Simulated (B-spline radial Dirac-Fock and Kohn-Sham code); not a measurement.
**Widths and yields of inner-shell holes in Cn**

System: the Cn atom in the configuration [Rn] 5f14 6d10 7s2 (predicted ground configuration).

Input file task.json (cfg lists n, l and occupation; rrms is the nuclear radius in fm):

```json
{"items": [{
  "Z": 112,
  "q": 0,
  "cfg": [[1, 0, 2], [2, 0, 2], [2, 1, 6], [3, 0, 2], [3, 1, 6], [3, 2, 10], [4, 0, 2], [4, 1, 6], [4, 2, 10], [4, 3, 14], [5, 0, 2], [5, 1, 6], [5, 2, 10], [5, 3, 14], [6, 0, 2], [6, 1, 6], [6, 2, 10], [7, 0, 2]],
  "A": 285,
  "rrms": 6.0716,
  "do": ["binding", "quiet", "decay"],
  "holes": ["K", "L1", "L2", "L3", "M1", "M2", "M3", "M4", "M5", "N1", "N2", "N3", "N4", "N5", "N6", "N7"]
}]}
```

Command: `python xray_run.py task.json out`

Model: a relativistic independent-particle model: LDA orbitals of the hole state, radiative multipoles to third order, Auger rates from the Coulomb interaction with a continuum orbital, Dirac-Fock energies. Program: a radial atomic solver.

Partial widths are in eV. Coster-Kronig decay leaves a hole in the same principal shell; its rates are the weakest part of the model, often 1.5 to 2.5 times too large and more for N holes. Holes without an open Auger channel, or with an unreliable SCF state, are not listed.

```tsv
hole	radiative	Auger	Coster-Kronig	total	fluorescence yield	lifetime (fs)
K	196	3.40	0	199	0.983	0.00331
L1	7.28	2.59	11.6	21.5	0.339	0.0307
L2	11.3	3.22	4.02	18.6	0.610	0.0355
L3	8.93	5.91	0	14.8	0.602	0.0443
M1	0.451	2.17	19.8	22.4	0.0201	0.0294
M2	0.417	2.21	14.9	17.5	0.0238	0.0376
M3	0.460	3.84	11.6	15.9	0.0289	0.0413
M4	0.655	5.29	0.724	6.66	0.0983	0.0988
M5	0.585	5.75	0	6.33	0.0924	0.104
N1	0.0408	0.912	14.7	15.7	0.00261	0.0421
N2	0.0444	0.966	28.8	29.8	0.00149	0.0221
N3	0.0261	1.21	10.7	12.0	0.00218	0.0550
N4	0.0194	1.45	5.56	7.04	0.00275	0.0936
N5	0.0155	1.64	6.19	7.84	0.00198	0.0839
N6	0.000758	1.46	0.0124	1.47	0.000516	0.448
N7	0.000638	1.55	0	1.55	0.000412	0.424
```

Values without a named source are computed, but for edge energies of neutral atoms, which are taken from tables.
